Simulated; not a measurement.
`[F][In]([F])[O][SiH3]` + HCl → `[F][In]([Cl])[O][SiH3]` + H–F at 700 K and 1 bar (ligand exchange at the In–F bond).

Computed with an electronic-structure code on PBE0-D4/def2-TZVP structures; ΔE is electronic, products minus reactants. CCSD(T)/CBS adds triple-zeta CCSD(T) − MP2 to the extrapolated MP2 energy (def2 sets, frozen cores). This one scheme is used for every species. def2 core potentials past Kr. For In outer-core shells are correlated without core-valence functions, which leaves a few kJ/mol of doubt a bond. Each species was taken in one conformer, which may not be the lowest.

| species | CCSD(T)/CBS energy (Eh) | H − E (kJ/mol) | S (J/(mol·K)) |
| --- | --- | --- | --- |
| `[F][In]([F])[O][SiH3]` | -755.56161 | 162.7 | 514.4 |
| HCl | -460.38127 | 38.4 | 211.8 |
| `[F][In]([Cl])[O][SiH3]` | -1115.57293 | 162.1 | 523.4 |
| H–F | -100.39570 | 45.2 | 198.5 |

H − E and S are ideal-gas, rigid-rotor, harmonic terms from PBE0-D4/def2-TZVP, for one conformer and one mirror image of each species. 1 Eh = 2625.50 kJ/mol, R = 8.31446 J/(mol·K).

**Question.** By hand: ΔE, ΔH, ΔS and ΔG.

**Answer.** ΔE = (-1115.57293) + (-100.39570) − (-755.56161) − (-460.38127) = -0.02575 Eh = -67.6 kJ/mol. Δ(H − E) = 162.1 + 45.2 − 162.7 − 38.4 = 6.2, so ΔH = -61.4 kJ/mol. ΔS = 523.4 + 198.5 − 514.4 − 211.8 = -4.3 J/(mol·K). ΔG = -61.4 − 700 × (-4.3)/1000 = -58.4 kJ/mol.

**Question.** By hand: the equilibrium constant, and the temperature at which ΔG would vanish if ΔH and ΔS stayed fixed.

**Answer.** log₁₀ K = −ΔG/(RT ln 10) = 4.4. ΔG = 0 at ΔH/ΔS = 14279 K, far beyond where these terms or the molecules hold.

The number of gas molecules stays the same, so ΔS is small and ΔH decides. A doubt of 5 kJ/mol in ΔE shifts log₁₀ K by 0.4 here. Other conformers and mirror images would add mixing entropy, several J/(mol·K) or more a flexible species. Modes under 60 cm⁻¹, often nearly free rotors, make the harmonic entropy too high. These are equilibria of isolated gas molecules and say nothing of rates. Largest T1 diagnostic: 0.017 (customary marks: 0.02 for closed shells, 0.045 for open ones).

Wall-clock times of runs on species here (2 to 8 atoms): PBE0-D4/def2-TZVP relaxation (4 runs), 0.65 to 54 s each; PBE0-D4/def2-TZVP vibrational analysis (4 runs), 1.2 s to 2.3 min each. They ran on 2 to 4 threads of Arm Neoverse V2 (where recorded). Some hosts were shared, and the program was a development build.
